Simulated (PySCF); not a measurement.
Al2Br6, singlet, at a GFN2-xTB geometry (such geometries of metal compounds can be far from the true shape).

Here is a job for PySCF.
```python
from pyscf import gto, scf, dft

mol = gto.M(
    atom='''
Al    1.766349   -0.015742   -0.034429
Al   -1.731907   -0.003355   -0.002372
Br    0.023208    1.743163   -0.035876
Br    2.719119    0.002993    1.990394
Br    2.664124   -0.041040   -2.084182
Br    0.011126   -1.761871    0.013627
Br   -2.647337    0.035334    2.039213
Br   -2.667156   -0.035588   -2.035338
''',
    basis='cc-pvdz',
    charge=0,
    spin=0,
    verbose=4,
)

mf = dft.RKS(mol)
mf.xc = 'blyp'
mf.kernel()
```

Question: Give the total energy at the level BLYP/cc-pVDZ in PySCF.

Answer: -15930.1888 Eh

Question: What HOMO-LUMO gap does BLYP/cc-pVDZ give?

Answer: 4.98 eV

Question: What is the computed dipole moment (BLYP/cc-pVDZ)?

Answer: 0.01 D

Question: What is the computed Mulliken (on the basis functions themselves) charges in atom order (BLYP/cc-pVDZ)?

Answer: Al1 0.36, Al2 0.36, Br3 -0.10, Br4 -0.13, Br5 -0.13, Br6 -0.10, Br7 -0.13, Br8 -0.13

Question: Give the HOMO energy at the level BLYP/cc-pVDZ.

Answer: -7.03 eV

Question: Roughly what does it cost on one core?

Answer: about 60 core-seconds (a rough figure).
